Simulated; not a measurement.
# Ligand exchange: SiH(CH3)(SiH3)F + C2H7MgN → SiH2(SiH3)F + C3H9MgN

Gas-phase species: SiH(CH3)(SiH3)F, singlet; C2H7MgN `C[CH2][Mg][NH2]`, singlet; SiH2(SiH3)F, singlet; C3H9MgN `C[CH](C)[Mg][NH2]`, singlet. The partners trade CH3 for H: Si–CH3 and C–H bonds give way to Si–H and C–CH3.

Shapes, held fixed at every level: PBE0-D4/def2-TZVP. Programs: an electronic-structure code. Electronic energies: no zero-point or thermal term.

Task: Estimate ΔE of this reaction.

Result: The highest level, CCSD(T)/def2-TZVPP, gives ΔE = +59.0 kJ/mol; the levels span +55.4 to +64.6. The column of differences is taken from that level and isn't an error. No measured value is set beside it here. Outer-core shells of Mg are correlated, in sets that cover them unevenly.

```
              level                    kind  ΔE (kJ/mol)  less CCSD(T)/def2-TZVPP
        HF/def2-SVP            Hartree–Fock        +55.4                     -3.6
   SPW92/def2-TZVPP                     LDA        +60.1                     +1.1
B3LYP-D4/def2-TZVPP           global hybrid        +62.8                     +3.8
 PBE0-D4/def2-TZVPP           global hybrid        +63.5                     +4.5
 wB97M-V/def2-TZVPP  range-separated hybrid        +64.6                     +5.6
  B2PLYP/def2-TZVPP           double hybrid        +62.1                     +3.1
     MP2/def2-TZVPP     perturbation theory        +60.0                     +1.0
 CCSD(T)/def2-TZVPP   coupled cluster or CI        +59.0                      0.0
```

Time and hardware: 31 timed runs behind this (inputs of 8 to 14 atoms) took 0.85 s to 1.9 min of wall time each (median 3.2 s), on 2 to 4 threads of various AMD EPYC, Arm Neoverse and Intel Xeon processors (where recorded). Some hosts were shared, so the times are rough. The program was a development build.
